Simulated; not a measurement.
Results of a calculation; reference values are marked as such.
All-electron atom: Cs3+ in [Kr] 4d10 5s2 5p4 (the NIST ground configuration). Level of theory: non-relativistic Kohn-Sham, LDA (Slater exchange, Perdew-Zunger correlation), spin-polarised, spherical densities, point nucleus; open shells are filled with parallel spins first (spin-orbit coupling, left out, can overturn this in heavy ions); relativity is left out, which matters for an element this heavy (a radial shooting solver on a logarithmic mesh with Libxc functionals).

Local quantities along the radius. ELF = 1/(1 + alpha^2) is the electron localisation function; alpha = (tau - tau_W)/tau_unif compares the Pauli kinetic energy density with that of the uniform gas (summed over spins).

```
   r/bohr * ELF (the largest magnitude, 1, reaches the edge; | marks zero)
 0.001049 |                                                      *
 0.001388 |                                                      *
 0.001836 |                                                      *
 0.002429 |                                                      *
 0.003214 |                                                      *
 0.004253 |                                                      *
 0.005627 |                                                      *
 0.007445 |                                                      *
 0.009851 |                                                      *
  0.01303 |                                                     *
  0.01725 |                                                   *
  0.02282 |                                            *
  0.03019 |                            *
  0.03995 |                 *
  0.05286 |                       *
  0.06994 |                                    *
  0.09254 |                                       *
   0.1224 |                          *
    0.162 |                  *
   0.2143 |                                 *
   0.2836 |                                         *
   0.3753 |                     *
   0.4965 |             *
    0.657 |                                       *
   0.8692 |                                      *
     1.15 |                *
    1.522 |                     *
    2.013 |                                          *
    2.664 |                                      *
    3.525 |           *
    4.664 *
    6.171 *
```

On this mesh the ELF has minima near r = 0.040, 0.16, 0.43, 1.3 bohr, which separate the shells, and maxima near 0.081 (0.73), 0.28 (0.75), 0.76 (0.78), 2.3 (0.80).

Timing: the run behind this took 0.22 s on one thread (processor not recorded).
